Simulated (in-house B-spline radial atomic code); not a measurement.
Inner levels of astatine as electrons are removed. A shift is the extra binding of the orbital against the neutral atom ([Xe] 4f14 5d10 6s2 6p5). Computed with an all-electron radial atomic-structure program (B-spline basis): non-relativistic Hartree-Fock, average of the configuration, point nuclei.

This level leaves out relativity, spin-orbit splitting included, which matters for heavy ions.

```
  ion           configuration  shift of 3p (eV)  shift of 4d (eV)  shift of 2p (eV)  radius of 3p (bohr)  radius of 4d (bohr)  radius of 2p (bohr)  Σ<r²> (bohr²)  change of density at nucleus (bohr⁻³)
 At8+           [Xe] 4f14 5d9            105.84            105.07            106.53              0.17801              0.40801              0.06313         25.511                                -56.383
 At9+           [Xe] 4f14 5d8               130            128.66            131.06                0.178              0.40788             0.063129         23.766                                -44.535
At10+           [Xe] 4f14 5d7            155.02            153.01            156.51              0.17799              0.40771             0.063128         22.136                                -31.804
At11+           [Xe] 4f14 5d6            180.86            178.11            182.85              0.17798              0.40752             0.063128         20.607                                -18.173
At12+           [Xe] 4f14 5d5            207.51            203.91            210.07              0.17797               0.4073             0.063127         19.168                                 -3.681
At13+           [Xe] 4f14 5d4            234.95            230.41            238.14              0.17795              0.40706             0.063126         17.809                                 11.658
At14+           [Xe] 4f14 5d3            263.15            257.58            267.04              0.17794              0.40678             0.063125         16.521                                 27.833
At15+           [Xe] 4f14 5d2            292.11            285.41            296.77              0.17792              0.40648             0.063124         15.297                                  44.83
At16+           [Xe] 4f14 5d1            321.81            313.87            327.31               0.1779              0.40614             0.063122         14.133                                 62.663
At17+               [Xe] 4f14            352.23            342.95            358.65              0.17788              0.40578             0.063121         13.024                                 81.284
At18+  [Kr] 4d10 4f14 5s2 5p5                 ?                 ?                 ?                    ?                    ?                    ?              ?                                      ?
At19+  [Kr] 4d10 4f14 5s2 5p4            418.21            406.35            427.13              0.17786              0.40471             0.063118         11.185                                 126.94
At20+  [Kr] 4d10 4f14 5s2 5p3            452.06            438.79            462.35              0.17785              0.40414             0.063116         10.311                                 150.77
At21+  [Kr] 4d10 4f14 5s2 5p2            486.47            471.71             498.2              0.17784              0.40355             0.063115         9.4668                                 175.27
At22+  [Kr] 4d10 4f14 5s2 5p1            521.45             505.1            534.68              0.17782              0.40294             0.063113         8.6493                                 200.46
At23+      [Kr] 4d10 4f14 5s2            556.98            538.96             571.8              0.17781              0.40231             0.063111         7.8573                                 226.31
At24+      [Kr] 4d10 4f14 5s1            593.69            573.94            609.94              0.17779              0.40162             0.063109         7.1255                                -126.68
At25+          [Kr] 4d10 4f14            630.92            609.35            648.68              0.17777              0.40092             0.063107         6.4146                                -495.04
At26+          [Kr] 4d10 4f13            692.04            660.99            709.42              0.17771              0.39812             0.063109         6.1292                                -464.24
At27+          [Kr] 4d10 4f12            754.61            713.58            771.71              0.17764              0.39532             0.063112         5.8574                                -431.79
At28+          [Kr] 4d10 4f11                 ?                 ?                 ?                    ?                    ?                    ?              ?                                      ?
At29+          [Kr] 4d10 4f10                 ?                 ?                 ?                    ?                    ?                    ?              ?                                      ?
At30+           [Kr] 4d10 4f9            950.87            876.86            967.75              0.17739              0.38698              0.06312         5.1134                                -324.66
```

Task: Fill in the row of At18+.

Result: shift of 3p (eV): 384.93; shift of 4d (eV): 374.4; shift of 2p (eV): 392.57; radius of 3p (bohr): 0.17788; radius of 4d (bohr): 0.40526; radius of 2p (bohr): 0.06312; Σ<r²> (bohr²): 12.088; change of density at nucleus (bohr⁻³): 103.79.

Task: Fill in the row of At28+.

Result: shift of 3p (eV): 818.62; shift of 4d (eV): 767.09; shift of 2p (eV): 835.53; radius of 3p (bohr): 0.17756; radius of 4d (bohr): 0.39253; radius of 2p (bohr): 0.063115; Σ<r²> (bohr²): 5.598; change of density at nucleus (bohr⁻³): -397.71.

Task: Fill in the row of At29+.

Result: shift of 3p (eV): 884.05; shift of 4d (eV): 821.52; shift of 2p (eV): 900.88; radius of 3p (bohr): 0.17748; radius of 4d (bohr): 0.38975; radius of 2p (bohr): 0.063117; Σ<r²> (bohr²): 5.3503; change of density at nucleus (bohr⁻³): -362.

Timing: 24 timed runs behind this took 0.06 to 0.26 s of wall time each (median 0.09 s), on one thread (processor not recorded).
